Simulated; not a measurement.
The numbers below are computed, except where a source is named.
Species: As4+. Configuration: [Ar] 3d9 4s1 4d1 (not the ground configuration). Level of theory: Dirac Kohn-Sham, BLYP, spin-unpolarised, spherical densities, finite nucleus; open shells fill j = l - 1/2 first; Fermi nuclear charge, rms radius 4.0968 fm (a radial shooting solver on a logarithmic mesh with Libxc functionals).

Normalised radial functions P(r) = r R(r) (large component), r in bohr:

```
   r/bohr * 3p3/2 (the largest magnitude, 1.35, reaches the edge; | marks zero)
 0.003006                             *
 0.004485                             *
 0.006744                             *
  0.01014                             |*
  0.01525                             | *
  0.02275                             |  *
  0.03421                             |    *
  0.05145                             |        *
  0.07737                             |            *
   0.1154                             |              *
   0.1736                             |        *
    0.261                      *      |
   0.3925     *                       |
   0.5903  *                          |
   0.8806            *                |
    1.324                        *    |
    1.991                            *|
    2.995                             *
    4.468                             *
    6.719                             *
```

3p3/2: eigenvalue -197.60 eV, 1 radial node at r = 0.223 bohr, <r> = 0.612 bohr, 90 % of the charge inside 0.935 bohr.

The run behind this took 0.11 s on one thread (processor not recorded).
